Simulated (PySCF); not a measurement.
B(OH)2(SiH3) (BH5O2Si), SMILES [SiH3]B(O)O. Heavy atoms are numbered as in [B:1]([OH:2])([OH:4])[SiH3:6]. Hydrogens are named by the atom that carries them.

The structure is a stationary point at PBE0-D3(BJ)/def2-SVP. Other conformers were not sampled.

Level of theory: PBE/def2-TZVP run with PySCF.

Atomic charges (e), one atom of each kind:

```json
[
 {"atom": "B1", "meta-Löwdin": "0.25", "IAO": "0.26", "Mulliken": "0.26", "Löwdin": "-1.03"},
 {"atom": "O2 (OH)", "meta-Löwdin": "-0.48", "IAO": "-0.52", "Mulliken": "-0.35", "Löwdin": "0.21"},
 {"atom": "H on O2", "meta-Löwdin": "0.33", "IAO": "0.35", "Mulliken": "0.28", "Löwdin": "0.19"},
 {"atom": "Si6 (SiH3)", "meta-Löwdin": "0.24", "IAO": "0.35", "Mulliken": "-0.06", "Löwdin": "0.29"},
 {"atom": "H on Si6", "meta-Löwdin": "-0.07", "IAO": "-0.09", "Mulliken": "-0.02", "Löwdin": "-0.02"}
]
```

Computed Mayer and Wiberg (Löwdin basis) orders of the bonds:
```csv
bond,Mayer,Wiberg
B1–O2,1.39,2.04
B1–O4,1.39,2.04
B1–Si6,0.90,1.12
```
